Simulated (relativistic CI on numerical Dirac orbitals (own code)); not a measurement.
## Fm2+: resonant inelastic scattering at the O4,5 edge

Computed with this model: Dirac-Coulomb-Breit CI, orbitals from a KLI potential per configuration, model QED, valence Slater integrals scaled by 0.9, Kramers-Heisenberg scattering through one core-hole configuration in a parametric crystal field; configurations [Rn] 5f12 → [Xe] 4f14 5d9 5f13 6s2 6p6; 80 K; core-hole width 1 eV; summed over polarisations. Incident energies are the highest absorption maxima for each field (at most a few, so the weaker spin-orbit partner edge can be absent), on the computed scale of the free ion. Intensities are in per cent of the strongest line above 0.02 eV; levels within 1 cm⁻¹ are merged; final levels count from the ground level, the first row holds all elastic scattering, lines under 0.4 are left out and each table stops after 24 rows. The scale of the Slater integrals is a model choice and moves the terms in proportion.

Field parameters in Wybourne normalisation. The field is a parameter set, without covalency.

S is read from ⟨S²⟩ = S(S + 1).

D3h, B20 = -540, B40 = -330, B60 = -1020, B66 = 180 cm⁻¹:

```
Final level (eV)  Degeneracy     S  132.8 eV  137.2 eV  140.4 eV
           0.000           2  0.98      53.5     148.9     393.3
           0.006           1  0.98       6.5      27.4      73.1
           0.006           1  0.98       6.6      27.8      74.0
           0.024           1  0.98       0.3       1.0       2.7
           0.030           4  0.98      14.5      40.1     100.0
           0.043           2  0.98       1.7       3.0       7.6
           0.044           1  0.98       3.2       4.3      10.5
           0.051           1  0.98       2.1       2.6       6.6
           0.468           2  0.74       0.0       0.3       1.2
           0.476           2  0.74       0.2       3.8      14.1
           0.490           1  0.75       0.1       1.6       6.7
           0.496           1  0.75       0.1       1.8       6.9
           1.630           2  1.00       1.0      14.9      50.2
           1.639           2  1.00       1.0      12.6      44.9
           1.655           1  1.00       0.0       0.2       0.7
           1.656           2  0.99       0.0       0.5       1.6
           1.659           1  1.00       0.2       3.3      10.5
           1.661           2  0.99       0.0       0.3       1.0
           1.662           1  1.00       0.1       3.0       9.1
           2.107           2  0.80       0.1       1.4       6.1
           2.107           1  0.80       0.0       0.6       2.5
           2.111           1  0.80       0.0       0.6       2.5
           3.659           2  0.73       0.0       2.4       0.6
           3.685           1  0.73       0.0       1.1       0.3
```

D3d, B20 = -920, B40 = -200, B43 = 690, B60 = -60, B63 = -380, B66 = -620 cm⁻¹:

| Final level (eV) | Degeneracy | Irrep | S | 132.8 eV | 137.2 eV | 140.4 eV |
| --- | --- | --- | --- | --- | --- | --- |
| 0.000 | 1 | A1 | 0.98 | 65.6 | 160.5 | 420.7 |
| 0.002 | 1 | A2 | 0.98 | 3.7 | 60.5 | 158.3 |
| 0.023 | 2 | E | 0.98 | 16.6 | 40.5 | 100.0 |
| 0.039 | 2 | E | 0.98 | 5.3 | 10.7 | 26.7 |
| 0.048 | 1 | A1 | 0.98 | 2.1 | 3.6 | 10.2 |
| 0.069 | 1 | A1 | 0.98 | 0.8 | 1.6 | 4.4 |
| 0.069 | 2 | E | 0.98 | 1.2 | 2.4 | 6.0 |
| 0.071 | 2 | E | 0.98 | 0.9 | 1.5 | 3.9 |
| 0.073 | 1 | A2 | 0.98 | 1.0 | 1.3 | 4.2 |
| 0.492 | 2 | E | 0.74 | 0.0 | 0.2 | 0.6 |
| 0.493 | 2 | E | 0.74 | 0.3 | 5.0 | 19.7 |
| 0.493 | 1 | A2 | 0.74 | 0.0 | 0.2 | 0.9 |
| 0.513 | 2 | E | 0.75 | 0.1 | 3.2 | 11.0 |
| 0.526 | 1 | A1 | 0.75 | 0.0 | 0.3 | 1.0 |
| 1.631 | 2 | E | 1.00 | 2.0 | 27.9 | 96.7 |
| 1.656 | 2 | E | 1.00 | 0.4 | 7.4 | 23.9 |
| 1.669 | 1 | A2 | 1.00 | 0.0 | 0.5 | 2.2 |
| 1.673 | 1 | A1 | 0.96 | 0.0 | 0.5 | 2.0 |
| 1.686 | 2 | E | 0.99 | 0.0 | 0.6 | 2.1 |
| 1.692 | 2 | E | 1.00 | 0.0 | 0.4 | 1.2 |
| 1.693 | 1 | A2 | 1.00 | 0.0 | 0.1 | 0.7 |
| 1.737 | 2 | E | 0.67 | 0.0 | 0.4 | 0.9 |
| 1.779 | 2 | E | 0.67 | 0.0 | 0.2 | 0.7 |
| 2.115 | 2 | E | 0.81 | 0.1 | 2.4 | 10.7 |

For the first field the strongest loss at the lowest incident energy is the level at 0.03 eV (S = 0.98, against 0.98 in the thermal ground state). Levels of other spin, the first over 8 % at 4.01 eV, appear because spin-orbit coupling of the core hole, and in heavier ions of the valence shell too, mixes spins.
